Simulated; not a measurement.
Input:

Input:
```yaml
crystal:
  periodic: [false, false, false]
  atoms:
    - {symbol: S, position_ang: [-0.92033396, 0.01263961, 0.45810799]}
    - {symbol: S, position_ang: [0.82388438, 0.04083510, -0.47353801]}
    - {symbol: H, position_ang: [1.54319333, -0.85559544, 0.24688016]}
basis:
  gaussian:
    orbitals: def2-TZVP
hamiltonian:
  xc: {name: HF}
magnetization: {spin_polarized: true, initial_magnetization: 1}
relax: {f_tol: 0.003, max_steps: 100}
```

Task: What final total energy does it print?

Result: -795.65786 Eh (HF/def2-TZVP). The basis has 80 functions.
